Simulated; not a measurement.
Reaction (ligand exchange at a B–O bond): `CCOB(C)F` + H₂Se → `CB(F)[SeH]` + `CCO`

Isolated molecules relaxed with PBE0-D4/def2-TZVP; ΔE leaves out vibrations. CCSD(T)/CBS is the MP2 limit (def2-TZVPP, def2-QZVPP) plus CCSD(T) − MP2 in def2-TZVPP, frozen cores. For Se outer-core shells are correlated without core-valence functions, which leaves a few kJ/mol of doubt a bond. Scalar relativity is left out up to krypton. Each species was taken in one conformer, which may not be the lowest.

```
     species  CCSD(T)/CBS(def2) energy (Eh)
  `CCOB(C)F`                     -318.86073
        H₂Se                    -2401.89790
`CB(F)[SeH]`                    -2565.84504
       `CCO`                     -154.88256
```

Problem. Work out ΔE.

Solution. ΔE = (-2565.84504) + (-154.88256) − (-318.86073) − (-2401.89790) = 0.03103 Eh = +81.5 kJ/mol.

Largest T1 diagnostic among the species: 0.012.

In def2-TZVPP, CCSD(T) changes the Hartree–Fock value by −13.0 kJ/mol (the triples alone add −2.2 kJ/mol) and MP2 changes it by −17.8 kJ/mol. From PBE to PBE0 (25 % exact exchange), in def2-TZVPP and without D4, ΔE moves by +3.9 kJ/mol.

Wall times of runs on species here: PBE0-D4/def2-TZVP vibrational analysis (3 runs), 4.5 to 75 s each. They ran on 2 threads of AMD EPYC 7R13 (where recorded). Some shared hosts; development build.
